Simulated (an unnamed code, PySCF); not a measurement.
Molecule: C4H5, charge -1, multiplicity 1. 
Geometry from a B3LYP-D3(BJ)/def2-TZVP (unnamed code) optimisation:
```
C
C 1 1.3139
C 1 1.4617 2 72.12
H 3 1.0993 1 121.93 2 -102.83
H 3 1.0993 4 111.69 1 156.70
C 1 1.4825 2 146.68 3 -180.00
H 6 1.0988 1 110.81 2 0.00
H 6 1.1005 7 107.70 1 -122.99
H 6 1.1005 7 107.70 8 -114.03
```
Charge -1, spin multiplicity 1.

Total electronic energies in hartree. Valence correlation only, unless marked. Spin-orbit coupling is left out. No relativistic terms. CBS marks a two-point X^-3 extrapolation of the correlation energy; Hartree-Fock from the larger set. The bracket is a focal-point correction in the basis named.

```
level                                                                 program  energy (Eh)
-------------------------------------------------------------  --------------  -----------
HF/aug-cc-pVDZ                                                        unnamed   -154.24932
HF/def2-TZVPD                                                           PySCF   -154.28593
HF-D3(BJ)/def2-TZVPD                                            PySCF + dftd3   -154.33293
PBE-D3(BJ)/def2-TZVPD                                         unnamed + dftd3   -155.16452
PBE0/STO-3G                                                           unnamed   (withheld)
LC-wPBE-D4/def2-TZVPD                                         unnamed + dftd4   (withheld)
MP2/cc-pVDZ                                                           unnamed   -154.78032
RI-MP2/aug-cc-pVTZ                                                    unnamed   -154.96852
RI-MP2/CBS(aug-cc-pVTZ,aug-cc-pVQZ)+[CCSD(T)-MP2]/aug-cc-pVTZ         unnamed    -155.0979
```

Question: What belongs in the gaps?

Answer: 
- PBE0/STO-3G, energy (Eh): -153.09113
- LC-wPBE-D4/def2-TZVPD, energy (Eh): -155.26352
